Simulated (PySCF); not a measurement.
# NMR problem set

- coordinates at the GFN2-xTB level
- σ from GIAO-PBE0/pcSseg-1
- program: PySCF
- no solvent model, no relativistic terms, rapidly exchanging positions averaged, a single conformation

Chemical shifts δ = σref − σ; $^{1}$H, $^{13}$C vs TMS, all at this level. Where no couplings were computed, multiplicities follow the n + 1 count of equivalent neighbours, and m marks all less simple cases (inequivalent or close neighbours, rings, F or P nearby). Shifts are as computed. Against solution values, carbons near 30 ppm lie about +3 ppm off and those near 130 ppm about +5 ppm; carbons on Cl a further +6 ppm. Of 1211 compounds with measured shifts, 218 miss one by over three times the rms of a fit or turn the order of signals round; such compounds aren't used in these exercises. Carbons bonded to Cl come out too deshielded.

Task: C6H7N3. $^{1}$H NMR (400 MHz, computed): δ 9.71 (s, 1H), 9.67 (s, 1H), 1.72 (m, 1H), 1.41 (m, 2H), 1.25 (m, 2H). $^{13}$C{$^{1}$H} NMR (computed): δ 169.8 (C), 162.3 (CH), 156.8 (CH), 17.9 (CH2), 17.5 (CH). What is it?

Result: `c1nncc(C2CC2)n1`. Rings plus π bonds: 5 (2 rings in the answer). 5 carbon signals for 6 carbons: some carbons are equivalent by symmetry or fast rotation. Carbon types of the structure: 1 × C, 3 × CH, 2 × CH2, which accounts for all hydrogens. δC 169.8: substituted aromatic carbon next to a ring nitrogen. δC 156.8: aromatic CH next to a ring nitrogen; the adjacent pyridine-type nitrogen withdraws density from it. δH 9.71: hydrogen on an aromatic CH between two ring heteroatoms; aromatic region. δH 9.67: hydrogen on an aromatic CH next to a ring nitrogen; ring current plus the neighbouring ring nitrogen.

The shifts were computed for this structure.

Task: C7H9ClO2. $^{1}$H NMR (600 MHz, computed): δ 5.85 (m, 1H), 5.67 (m, 1H), 5.61 (m, 1H), 3.57 (s, 3H), 2.25 (m, 1H), 1.74 (m, 1H), 1.31 (m, 1H). $^{13}$C{$^{1}$H} NMR (computed): δ 187.8 (C), 143.7 (CH), 125.2 (CH2), 72.3 (C), 58.9 (CH3), 47.6 (CH), 26.6 (CH2). Identify the compound.

Result: `C=C[C@@H]1C[C@@]1(OC)C(=O)Cl`. Rings plus π bonds: 3 (1 ring in the answer). 7 carbon signals for 7 carbons: no two carbons are equivalent. Carbon types of the structure: 2 × C, 2 × CH, 2 × CH2, 1 × CH3, which accounts for all hydrogens. δC 187.8: carbonyl carbon. δC 143.7: alkene CH; the olefinic region. δC 125.2: terminal =CH2 carbon; as expected for a trigonal carbon in a double bond. δC 72.3, 47.6, 26.6: three-membered-ring carbon.

The data come from this structure; uniqueness wasn't tested.

Task: C7H11ClO2. $^{1}$H NMR (400 MHz, computed): δ 3.94 (s, 3H), 2.61 (q, 2H), 2.14 (s, 3H), 1.10 (t, 3H). $^{13}$C{$^{1}$H} NMR (computed): δ 177.7 (C), 169.2 (C), 115.9 (C), 55.5 (CH3), 28.6 (CH2), 17.6 (CH3), 16.2 (CH3). What is it?

Result: SMILES CC/C(C(=O)Cl)=C(\C)OC. The formula gives 2 degrees of unsaturation (no ring in the answer). 7 carbon signals for 7 carbons: no two carbons are equivalent. Carbon types of the structure: 3 × C, 1 × CH2, 3 × CH3, which accounts for all hydrogens. δC 177.7: alkene carbon bearing oxygen; an sp2 carbon further deshielded by the attached heteroatom. δC 169.2: carbonyl carbon. δC 115.9: β carbon of an enol-ether or enamine type C=C. δC 17.6: methyl carbon; a saturated carbon with 1 carbon neighbour and no heteroatom attached.

The data come from this structure; uniqueness wasn't tested.

Time and hardware: 3 timed runs behind this (PBE0/pcSseg-1 NMR shielding; inputs of 16 to 21 atoms) took 27 s to 3.1 min of wall time each, on one thread of Arm Neoverse V1 (where recorded). Some hosts were shared with other jobs.
